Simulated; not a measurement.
`CC(C)[SiH](F)F` → F₂ + `CC(C)[SiH]` at 500 K and 1 bar (silylene formation by 1,1-elimination).

Isolated molecules relaxed with PBE0-D4/def2-TZVP; ΔE leaves out vibrations. CCSD(T)/CBS adds triple-zeta CCSD(T) − MP2 to the extrapolated MP2 energy (def2 sets, frozen cores). This one scheme is used for every species. Each species was taken in one conformer, which may not be the lowest.

```json
{"species": "`CC(C)[SiH](F)F`", "CCSD(T)/CBS energy (Eh)": "-607.79220", "H − E (kJ/mol)": "339.6", "S (J/(mol·K))": "444.9"}
{"species": "F₂", "CCSD(T)/CBS energy (Eh)": "-199.39789", "H − E (kJ/mol)": "21.7", "S (J/(mol·K))": "218.2"}
{"species": "`CC(C)[SiH]`", "CCSD(T)/CBS energy (Eh)": "-407.98328", "H − E (kJ/mol)": "303.6", "S (J/(mol·K))": "367.7"}
```

H − E and S are ideal-gas, rigid-rotor, harmonic terms from PBE0-D4/def2-TZVP, for one conformer and one mirror image of each species. 1 Eh = 2625.50 kJ/mol, R = 8.31446 J/(mol·K).

Q: By hand: ΔE, ΔH, ΔS and ΔG.

A: ΔE = (-199.39789) + (-407.98328) − (-607.79220) = 0.41103 Eh = 1079.2 kJ/mol. Δ(H − E) = 21.7 + 303.6 − 339.6 = -14.3, so ΔH = 1064.9 kJ/mol. ΔS = 218.2 + 367.7 − 444.9 = 141.0 J/(mol·K). ΔG = 1064.9 − 500 × (141.0)/1000 = 994.4 kJ/mol.

Q: By hand: the equilibrium constant, and the temperature at which ΔG would vanish if ΔH and ΔS stayed fixed.

A: log₁₀ K = −ΔG/(RT ln 10) = -103.9. ΔG = 0 at ΔH/ΔS = 7552 K, far beyond where these terms or the molecules hold.

The number of gas molecules changes by +1, which sets the sign of ΔS. A doubt of 5 kJ/mol in ΔE shifts log₁₀ K by 0.5 here. Other conformers and mirror images would add mixing entropy, several J/(mol·K) or more a flexible species. Modes under 60 cm⁻¹, often nearly free rotors, make the harmonic entropy too high. These are equilibria of isolated gas molecules and say nothing of rates. Largest T1 diagnostic: 0.012 (customary marks: 0.02 for closed shells, 0.045 for open ones).

Wall-clock times of runs on species here (2 to 14 atoms): PBE0-D4/def2-TZVP relaxation (3 runs), 1.4 to 36 s each on 2 threads, plus one NVIDIA H100 GPU for one of the runs; PBE0-D4/def2-TZVP vibrational analysis (3 runs), 1.4 s to 3.9 min each on 2 threads, plus one NVIDIA H100 GPU for one of the runs. The processor wasn't recorded. Some GPUs were shared with other jobs. The program was a development build.
